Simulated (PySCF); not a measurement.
Phenylboronic acid, C₆H₇BO₂.
Atom-mapped SMILES: `[OH:1][B:2]([OH:3])[c:4]1[cH:5][cH:6][cH:7][cH:8][cH:9]1` (hydrogens: H10 on O1; H11 on O3; H12 on C5; H13 on C6; H14 on C7; H15 on C8; H16 on C9)

Computed with PBE0-D3(BJ)/def2-SVP geometry optimisation, gas phase in PySCF 2.14.0.

(1) Give the optimised bond lengths and angles.

## Answers

(1) 
```tsv
bond	length (pm)	order
O1–B2, B2–O3	136.3	single
B2–C4	157.1	single
C4–C5, C4–C9	140.3	aromatic
C5–C6, C8–C9	139.3	aromatic
C6–C7, C7–C8	139.5	aromatic
O1–H10, O3–H11	96.2	single
C5–H12, C9–H16	109.4	single
C6–H13, C8–H15	109.3	single
C7–H14	109.3	single
```

Bonds in one row agree within 1 pm and their mean is given. Orders are formal, as drawn. A selection of angles:
```tsv
angle	degrees
O1–B2–O3	118.1
O1–B2–C4	118.3
O3–B2–C4	123.7
B2–C4–C5	119.7
B2–C4–C9	122.5
C5–C4–C9	117.8
C4–C5–C6	121.2
C5–C6–C7	120.0
C6–C7–C8	119.8
H10–O1–B2	111.4
H11–O3–B2	113.5
```

Dihedral angles: O1–B2–C4–C5 5° (synperiplanar); H10–O1–B2–O3 0° (synperiplanar); H11–O3–B2–O1 -178° (antiperiplanar). The mirror-image conformer, all signs reversed, is as good.

B2 (three-coordinate boron) is planar (angles 123.7°, 118.3° and 118.1°, sum 360.0°, 0.00 Å off the plane of its three neighbours). Of the pairs four or more bonds apart, H11···H16 is among the closest relative to their van der Waals radii: 2.08 Å, 87 % of the sum of Bondi's values. The 6-membered ring C4–C5–C6–C7–C8–C9 has internal angles of 117.8° to 121.5°; it is planar, 0.00 Å rms from its mean plane, widest ring torsion 0°.

Point group: near Cs, missed by 0.32 Å at most; the miss may be what the optimiser left on a soft mode. Whether it is a minimum is left open (no frequencies). One conformer, not necessarily the lowest (H–O1–B2–O3 0°, O1–B2–O3–H -178°).

The run took 58 s on one thread of an Arm Neoverse V2, shared host with 96 logical CPUs at a one-minute load of 54, and the process peaked at 0.76 GiB of memory. That covers the optimisation of the geometry.
